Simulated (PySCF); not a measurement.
# Radial density of Es⁶⁹⁺ (einsteinium, charge +69)

BLYP, [Ar] 3d10 4s2, closed-shell 1S. Calculation: PySCF 2.14, in an uncontracted even-tempered set (17 s from 12 bohr⁻², ratio 2.5; 14 p from 16 bohr⁻², ratio 2.5; 7 d from 29 bohr⁻², ratio 2.5; 4 f from 71 bohr⁻², ratio 2.7; 4 g from 110 bohr⁻², ratio 2.7); the spin-free X2C one-electron Hamiltonian (Gaussian nucleus).

```
r (bohr)  4πr²ρ (e/bohr)
  0.0155           123.6
  0.0261           165.2
  0.0439           185.3
  0.0739           140.0
   0.124           158.0
   0.209           41.21
   0.352           5.025
   0.592         0.05151
```

Densities and radii are taken from the X2C orbitals without a picture-change correction, which distorts them close to the nucleus.

Spin-orbit coupling, which splits the p, d and f shells strongly at this Z, is absent.
